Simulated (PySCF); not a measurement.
# Computed structure and properties of [Nd(Cp)2]+

System: [Nd(Cp)2]+ (singlet in the valence; each metal's 4f electrons, 3 of them, lie in its core potential, out of spins and levels; a saddle point, relaxed within its symmetry); start: template (D5d). Method: PySCF 2.14.0, RKS PBE0, Nd lcecp-1-SVP with ECP49, C def2-SVP, H def2-SVP; non-relativistic Hamiltonian with scalar-relativistic core potentials where named; density fitting; no spin-orbit coupling.

Input of the relaxation:

```python
mol = gto.M(atom='''
Nd    -0.00000    -0.00000     0.00000
C      0.00000     1.21000     2.34920
C     -1.15078     0.37391     2.34920
C     -0.71122    -0.97891     2.34920
C      0.71122    -0.97891     2.34920
C      1.15078     0.37391     2.34920
H      0.00000     2.29997     2.39920
H     -2.18740     0.71073     2.39920
H     -1.35189    -1.86071     2.39920
H      1.35189    -1.86072     2.39920
H      2.18740     0.71073     2.39920
C     -0.00000    -1.21000    -2.34920
C     -1.15078    -0.37391    -2.34920
C     -0.71122     0.97891    -2.34920
C      0.71122     0.97891    -2.34920
C      1.15078    -0.37391    -2.34920
H     -0.00000    -2.29997    -2.39920
H     -2.18740    -0.71073    -2.39920
H     -1.35189     1.86072    -2.39920
H      1.35189     1.86071    -2.39920
H      2.18740    -0.71073    -2.39920''',
    basis={'Nd': 'lcecp-1-SVP', 'C': 'def2-SVP', 'H': 'def2-SVP'},
    ecp={'Nd': 'lcecp-1-SVP'},
    charge=1, spin=0)
mf = dft.RKS(mol, xc='PBE0')
mf.grids.atom_grid = (50, 194)  # f atoms: unpruned, at least (60, 302)
mf = mf.density_fit()  # fitting sets: Nd AutoAux, C def2-universal-JKFIT, H def2-universal-JKFIT
mf.conv_tol = 1e-08; mf.max_cycle = 55
mf.kernel(dm0)  # dm0: converged density of the start geometry
# quasi-Newton relaxation in Cartesian coordinates to a largest gradient under 0.00045 Eh/bohr, steps kept in the point group
```

Run from Python with OMP_NUM_THREADS=4; the lines above give its settings. Where DIIS fails, smearing, a level shift and second-order steps follow.
It took 95 s on 4 threads of Arm Neoverse V2, with other jobs on the host, from the converged density of the start.

Course of the relaxation:

```json
{"step": "0", "energy above end (eV)": "0.0823", "largest force component within the symmetry (eV/Å)": "0.238"}
{"step": "1", "energy above end (eV)": "0.0469", "largest force component within the symmetry (eV/Å)": "0.160"}
{"step": "2", "energy above end (eV)": "0.0123", "largest force component within the symmetry (eV/Å)": "0.146"}
{"step": "3", "energy above end (eV)": "0.0038", "largest force component within the symmetry (eV/Å)": "0.066"}
{"step": "4", "energy above end (eV)": "0.0007", "largest force component within the symmetry (eV/Å)": "0.021"}
{"step": "5", "energy above end (eV)": "0.0001", "largest force component within the symmetry (eV/Å)": "0.009"}
{"step": "6", "energy above end (eV)": "0.0000", "largest force component within the symmetry (eV/Å)": "0.003"}
```

Relaxed geometry (D5d):

```xyz
21

Nd    0.0000    0.0000    0.0000
C     0.0000    1.2069    2.4191
C    -1.1478    0.3730    2.4191
C    -0.7094   -0.9764    2.4191
C     0.7094   -0.9764    2.4191
C     1.1478    0.3730    2.4191
H     0.0000    2.2976    2.4765
H    -2.1852    0.7100    2.4765
H    -1.3505   -1.8588    2.4765
H     1.3505   -1.8588    2.4765
H     2.1852    0.7100    2.4765
C     0.0000   -1.2069   -2.4191
C    -1.1478   -0.3730   -2.4191
C    -0.7094    0.9764   -2.4191
C     0.7094    0.9764   -2.4191
C     1.1478   -0.3730   -2.4191
H     0.0000   -2.2976   -2.4765
H    -2.1852   -0.7100   -2.4765
H    -1.3505    1.8588   -2.4765
H     1.3505    1.8588   -2.4765
H     2.1852   -0.7100   -2.4765
```

```json
{"contact": "Nd1–C4 (Cp)", "Å": "2.703"}
{"contact": "Nd1–C14 (Cp)", "Å": "2.703"}
```

On the finer grid (75, 302):

```json
{
  "HOMO": "-10.70 eV",
  "LUMO": "-6.43 eV",
  "Dipole about the centre of mass": "0.00 D",
  "Set of Mulliken populations of Nd1 outside the core potential": "s 2.25, p 6.30, d 1.21, f 0.05",
  "D3(BJ) dispersion energy (not in the energies)": "-0.555 eV"
}
```

| atom | Mulliken (e) | Löwdin (e) | spin (e) |
| --- | --- | --- | --- |
| Nd1 | 1.19 | 0.82 | 0.00 |
| C2 | -0.11 | -0.05 | 0.00 |
| C3 | -0.11 | -0.05 | 0.00 |
| C4 | -0.11 | -0.05 | 0.00 |
| C5 | -0.11 | -0.05 | 0.00 |
| C6 | -0.11 | -0.05 | 0.00 |
| H7 | 0.09 | 0.07 | 0.00 |
| H8 | 0.09 | 0.07 | 0.00 |
| H9 | 0.09 | 0.07 | 0.00 |
| H10 | 0.09 | 0.07 | 0.00 |
| H11 | 0.09 | 0.07 | 0.00 |
| C12 | -0.11 | -0.05 | 0.00 |
| C13 | -0.11 | -0.05 | 0.00 |
| C14 | -0.11 | -0.05 | 0.00 |
| C15 | -0.11 | -0.05 | 0.00 |
| C16 | -0.11 | -0.05 | 0.00 |
| H17 | 0.09 | 0.07 | 0.00 |
| H18 | 0.09 | 0.07 | 0.00 |
| H19 | 0.09 | 0.07 | 0.00 |
| H20 | 0.09 | 0.07 | 0.00 |
| H21 | 0.09 | 0.07 | 0.00 |

The 4f levels lie in the core potential and are missing. Their spin isn't counted.

On the grid (50, 194), as all that follows. Harmonic modes: 2 unstable, so a saddle point once the symmetry is let go (counted below −25 cm⁻¹); lowest -72 cm⁻¹ (negative: unstable), highest 3256 cm⁻¹, zero-point energy 4.551 eV.

Taking off one Cp (charge -1, singlet; the rest: singlet) in vacuum, both parts rigid, costs 13.35 eV; the small basis without counterpoise inflates it. Most of it is the attraction of opposite charges; other ways to part are cheaper, and one spin state was tried for the rest.

One start shape was tried, so this needn't be the lowest isomer.

An lcecp potential fixes the number of 4f electrons, so in runs with it no electron can move into or out of that shell.
